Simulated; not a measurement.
Coupled-cluster diagnostics for SnEt(SiH3)3 (C₂H₁₄Si₃Sn).

Geometry of the singlet (PBE-D4/def2-SVP):

```xyz
20

Sn   -0.0460   -0.1298    0.4437
C    -0.9999   -0.5209   -1.5014
C    -0.3493    0.2528   -2.6469
H    -2.0718   -0.2597   -1.3842
H    -0.9485   -1.6173   -1.6627
H    -0.8468    0.0390   -3.6178
H    -0.4019    1.3505   -2.4899
H     0.7234   -0.0063   -2.7676
Si   -1.2253   -1.4400    2.3385
H    -1.1635   -2.9234    2.0799
H    -2.6750   -1.0412    2.4406
H    -0.5643   -1.1631    3.6631
Si   -0.1665    2.4124    0.9240
H    -1.5991    2.8791    0.9696
H     0.5437    3.1935   -0.1521
H     0.4795    2.7396    2.2447
Si    2.4428   -0.8325    0.3034
H     2.5655   -2.3072    0.0162
H     3.1558   -0.5421    1.5978
H     3.1471   -0.0832   -0.7988
```

In the def2 sets Sn takes a core potential; there is no spin–orbit coupling. Correlated methods freeze 21 core orbitals; core or outer-core shells of Sn are correlated, in sets that lack core-valence functions.

Question: Estimate the CCSD(T) correlation energy, the shares of MP2 and (T), T1 and the reference's ⟨S²⟩ for: charge 0, singlet, own geometry in def2-SVP; and the rough time on 4 threads of Intel Xeon on a shared host.

Answer: 
| state | basis | correlation (eV) | MP2 share (%) | (T) share (%) | T1 | ⟨S²⟩ (pure) | wall time |
| --- | --- | --- | --- | --- | --- | --- | --- |
| charge 0, singlet, own geometry | def2-SVP | -23.207 | 84.2 | 2.9 | 0.010 | 0.00 (0.00) | 96 s |
Customary marks for T1 are 0.02 (closed shells), 0.045 (open shells) and about 0.05 (3d metals). T1 stays under 0.02 throughout.
